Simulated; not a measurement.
Dispersion coefficients C6 (hartree bohr^6) between ground-configuration atoms and ions, from the Casimir-Polder integral (3/pi) of alpha_A(iw) alpha_B(iw). All-electron calculation, scalar-relativistic Kohn-Sham, LDA (Slater exchange, Perdew-Wang correlation), spin-polarised, spherical densities, finite nucleus; Fermi nuclear charge, rms radius of each element as measured or else 0.836 A^(1/3) + 0.57 fm. Program: a radial shooting solver on a logarithmic mesh with Libxc functionals. Response by self-consistent Sternheimer equations with the Hartree and adiabatic LDA kernel, the relativistic mass of each level held fixed and spin-orbit coupling left out.

C6       Pd    Ag+   Cd2+   In3+   Sn4+   Sb5+   Te6+    I7+   Xe8+
Pd    218.9
Ag+   114.0  64.57
Cd2+  71.78  42.65  29.04
In3+  49.70  30.46  21.18  15.69
Sn4+  36.53  22.88  16.16  12.12  9.451
Sb5+  28.00  17.81  12.74  9.643  7.578  6.116
Te6+  22.13  14.25  10.28  7.848  6.207  5.037  4.168
I7+   17.90  11.64  8.467  6.503  5.171  4.215  3.502  2.953
Xe8+  14.76  9.677  7.081  5.467  4.367  3.575  2.980  2.520  2.157

Static polarisabilities (bohr^3): Pd ([Kr] 4d10) 30.07, Ag+ ([Kr] 4d10) 10.74, Cd2+ ([Kr] 4d10) 5.674, In3+ ([Kr] 4d10) 3.540, Sn4+ ([Kr] 4d10) 2.429, Sb5+ ([Kr] 4d10) 1.773, Te6+ ([Kr] 4d10) 1.351, I7+ ([Kr] 4d10) 1.063, Xe8+ ([Kr] 4d10) 0.8567. The combination rule 2 Ca Cb / ((alpha_b/alpha_a) Ca + (alpha_a/alpha_b) Cb) gives 6.710 for Xe8+-Cd2+, against 7.081 from the integral.

Timing: 9 timed runs behind this took 1 to 1.6 s of wall time each (median 1.1 s), on one thread (processor not recorded).
